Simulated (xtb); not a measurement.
Intended: C6H5CuO, singlet, geometry from GFN2-xTB (such geometries of metal compounds can be far from the true shape), GFN2-xTB with ALPB(water) run with xtb 6.7.1.

The xtb input:
```
$ xtb mol.xyz --gfn 2 --chrg 0 --uhf 0 --alpb water --json

# file mol.xyz
13

Cu    0.35094091    0.15366344    0.58668108
C    -3.19663705   -0.98956472   -0.99660989
C    -1.32565278   -2.77853173   -1.64722929
C     0.54138688   -1.53155452   -3.09066322
C    -0.17570345    1.02808677   -3.33213505
C    -2.48592929    1.36305490   -2.03793891
H    -4.93434187   -1.38384432   -0.01563849
H    -1.39093596   -4.77191995   -1.24782875
H     2.14499934   -2.41030397   -3.98150876
H     0.78692162    2.43733062   -4.43882566
H    -3.58835188    3.07171758   -1.98778303
O     3.08160232    1.34931440    5.15163033
C     2.00113633    0.87622016    3.34537477
```

Output, abridged:

```
   ID    Z sym.   atoms
    1   29 Cu     1
    2    6 C      2-6, 13
    3    1 H      7-11
    4    8 O      12

           -------------------------------------------------
          |                Calculation Setup                |
           -------------------------------------------------

molecular fragmentation (1/2 indicates fragments):
1222222222222
# atoms in fragment 1/2:     1    12
 fragment masses (1/2) :       63.55       93.10
CMA distance (Bohr)    :   1.870
constraining FC (au)   :  0.0500

           -------------------------------------------------
          |                 G F N 2 - x T B                 |
           -------------------------------------------------

      * Solvation model:               ALPB
        Solvent                        water
        Parameter file                 internal GFN2-xTB/ALPB
        Dielectric constant                8.0200E+01
        Reference state                gsolv [1 M gas/solution]
        Free energy shift                  1.0808E-03 Eh       6.7819E-01 kcal/mol
        Temperature                        2.9815E+02 K
        Density                            1.0000E+00 kg/L
        Solvent mass                       1.8000E+01 g/mol
        Interaction kernel             P16
        Born radius scaling (c1)           1.4744E+00
        Born radii integrator          GBOBC
        Born offset                        0.0000E+00 a0       0.0000E+00 AA
        H-bond correction              true
        Ion screening                  false
        Surface tension                    1.0000E-05 Eh       1.5569E+01 dyn/cm
        Grid points                               230 per atom

          ...................................................
          :                      SETUP                      :
          :.................................................:
          :  # basis functions                  43          :
          :  # atomic orbitals                  42          :
          :  # shells                           22          :
          :  # electrons                        46          :
          :  max. iterations                   250          :
          :  Hamiltonian                  GFN2-xTB          :
          :  restarted?                      false          :
          :  GBSA solvation                   true          :
          :  PC potential                    false          :
          :  electronic temp.          300.0000000     K    :
[...]
         :: total energy             -21.156706470020 Eh    ::
[...]

 Mol. C6AA /au·bohr⁶  :       5893.871670
 Mol. C8AA /au·bohr⁸  :     203894.887094
 Mol. α(0) /au        :        153.624272

Wiberg/Mayer (AO) data.
largest (>0.10) Wiberg bond orders for each atom

 ---------------------------------------------------------------------------
     #   Z sym  total        # sym  WBO       # sym  WBO       # sym  WBO
 ---------------------------------------------------------------------------
     1  29 Cu   0.116
     2   6 C    2.338 --     7 H    0.863     3 C    0.562     6 C    0.562
                             4 C    0.154     5 C    0.154
     3   6 C    2.338 --     8 H    0.863     2 C    0.562     4 C    0.562
                             6 C    0.154     5 C    0.154
     4   6 C    2.338 --     9 H    0.863     3 C    0.562     5 C    0.562
                             2 C    0.154     6 C    0.154
     5   6 C    2.338 --    10 H    0.863     6 C    0.562     4 C    0.562
                             2 C    0.154     3 C    0.154
     6   6 C    2.338 --    11 H    0.863     2 C    0.562     5 C    0.562
                             3 C    0.154     4 C    0.154
     7   1 H    0.915 --     2 C    0.863
     8   1 H    0.915 --     3 C    0.863
     9   1 H    0.916 --     4 C    0.863
    10   1 H    0.916 --     5 C    0.863
    11   1 H    0.916 --     6 C    0.863
    12   8 O    1.758 --    13 C    1.758
    13   6 C    1.796 --    12 O    1.758
 ---------------------------------------------------------------------------

Topologies differ in total number of bonds
Writing topology from bond orders to xtbtopo.mol

molecular dipole:
                 x           y           z       tot (Debye)
 q only:       -2.796      -1.225      -4.656
   full:       -2.801      -1.228      -4.666      14.181
molecular quadrupole (traceless):
                xx          xy          yy          xz          yz          zz
 q only:       12.401     -16.416      42.704     -62.732     -27.457     -55.105
  q+dip:       12.488     -16.535      43.011     -63.185     -27.656     -55.499
   full:       11.954     -15.824      41.164     -60.471     -26.467     -53.119

           -------------------------------------------------
          | TOTAL ENERGY              -21.156706470020 Eh   |
          | GRADIENT NORM               0.212651118268 Eh/α |
          | HOMO-LUMO GAP               0.086609019503 eV   |
           -------------------------------------------------

normal termination of xtb
```

Q: What went wrong, and how is it mended?

A: Coordinates in bohr were typed where the program reads ångström. The run ends without an error, but with the wrong result: -21.15671 Eh against -23.25702 Eh for the correct input (2.10 Eh). Signs: gap 0.09 eV in place of 1.95 eV; gradient norm 0.213 Eh/bohr in place of 0.009 Eh/bohr. Mend: convert the coordinates to ångström or declare the unit.
```diff
-Cu    0.35094091    0.15366344    0.58668108
-C    -3.19663705   -0.98956472   -0.99660989
-C    -1.32565278   -2.77853173   -1.64722929
-C     0.54138688   -1.53155452   -3.09066322
-C    -0.17570345    1.02808677   -3.33213505
-C    -2.48592929    1.36305490   -2.03793891
-H    -4.93434187   -1.38384432   -0.01563849
-H    -1.39093596   -4.77191995   -1.24782875
-H     2.14499934   -2.41030397   -3.98150876
-H     0.78692162    2.43733062   -4.43882566
-H    -3.58835188    3.07171758   -1.98778303
-O     3.08160232    1.34931440    5.15163033
-C     2.00113633    0.87622016    3.34537477
+Cu     0.18570993     0.08131519     0.31045826
+C     -1.69158748    -0.52365510    -0.52738324
+C     -0.70150524    -1.47033567    -0.87167620
+C      0.28648960    -0.81046375    -1.63550854
+C     -0.09297826     0.54404009    -1.76328993
+C     -1.31549713     0.72129759    -1.07843083
+H     -2.61114127    -0.73229888    -0.00827553
+H     -0.73605161    -2.52519129    -0.66032254
+H      1.13508477    -1.27547793    -2.10692370
+H      0.41642099     1.28977982    -2.34892538
+H     -1.89887404     1.62548294    -1.05188948
+O      1.63071372     0.71402643     2.72612537
+C      1.05895574     0.46367574     1.77029609
```
